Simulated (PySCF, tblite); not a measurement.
Isomers of C2H10OSi4. Computed values, GFN2-xTB/tblite, gas phase, harmonic and unscaled. This tight-binding method is rough: wavenumbers can miss measured ones by several per cent, in bad cases by 10 to 20. Modes of hydrogen on silicon can be 10 to 20 % off. One conformer each.

Electronic energies: PBE0/pcSseg-1 single points on the GFN2-xTB geometries (PySCF, gas phase).

```tsv
SMILES	electronic energy, lowest = 0 (kJ/mol)
O=CC[SiH]1[SiH2][SiH2][SiH2]1	22.8
C#C[Si]([SiH3])([SiH3])[SiH2]O	71.9
C[Si@H]1[SiH2][Si@H](C=O)[SiH2]1	24.8
C#C[SiH2]O[SiH]([SiH3])[SiH3]	11.8
C#C[Si@@H](O[SiH3])[SiH2][SiH3]	0.0
O=C[Si@@H]1C[SiH2][SiH2][SiH2]1	1.8
```

**Question.** How do GFN2-xTB zero-point energies change the relative energies?

**Answer.** 
| SMILES | ZPE (kJ/mol) | of it from modes above 1550 cm⁻¹ | electronic (kJ/mol) | with ZPE, lowest = 0 (kJ/mol) | lowest mode (cm⁻¹) | rings |
| --- | --- | --- | --- | --- | --- | --- |
| C#C[Si@@H](O[SiH3])[SiH2][SiH3] | 249.4 | 152.4 | 0.0 | 0.0 | 9i | 0 |
| O=C[Si@@H]1C[SiH2][SiH2][SiH2]1 | 267.2 | 152.9 | 1.8 | 19.7 | 57 | 1 |
| C#C[SiH2]O[SiH]([SiH3])[SiH3] | 249.2 | 151.9 | 11.8 | 11.7 | 7 | 0 |
| O=CC[SiH]1[SiH2][SiH2][SiH2]1 | 267.4 | 153.2 | 22.8 | 40.8 | 49 | 1 |
| C[Si@H]1[SiH2][Si@H](C=O)[SiH2]1 | 270.1 | 158.1 | 24.8 | 45.6 | 26 | 1 |
| C#C[Si]([SiH3])([SiH3])[SiH2]O | 253.4 | 161.6 | 71.9 | 76.0 | 19 | 0 |

The zero-point energies span 20.9 kJ/mol, from `C#C[SiH2]O[SiH]([SiH3])[SiH3]` to `C[Si@H]1[SiH2][Si@H](C=O)[SiH2]1`. Slightly imaginary modes are left out of the zero-point energy: `C#C[Si@@H](O[SiH3])[SiH2][SiH3]` 8.9i cm⁻¹. The lowest isomer stays, but the order above it changes.

**Question.** And how do the electronic energies of GFN2-xTB itself compare?

**Answer.** `C#C[Si@@H](O[SiH3])[SiH2][SiH3]` 3.1; `O=C[Si@@H]1C[SiH2][SiH2][SiH2]1` 267.3; `C#C[SiH2]O[SiH]([SiH3])[SiH3]` 0.0; `O=CC[SiH]1[SiH2][SiH2][SiH2]1` 269.5; `C[Si@H]1[SiH2][Si@H](C=O)[SiH2]1` 328.1; `C#C[Si]([SiH3])([SiH3])[SiH2]O` 198.1 kJ/mol, lowest = 0. Against the energies above, taken from the same isomer `C#C[Si@@H](O[SiH3])[SiH2][SiH3]`, the largest difference is 300.2 kJ/mol.

Wall time of the runs with 17 atoms in the input: PBE0/pcSseg-1 NMR shielding in PySCF (6 runs), 35 to 63 s each. They ran on one thread of Arm Neoverse N1 or Arm Neoverse V1. The times give a sense of scale. The hosts were shared with other jobs.
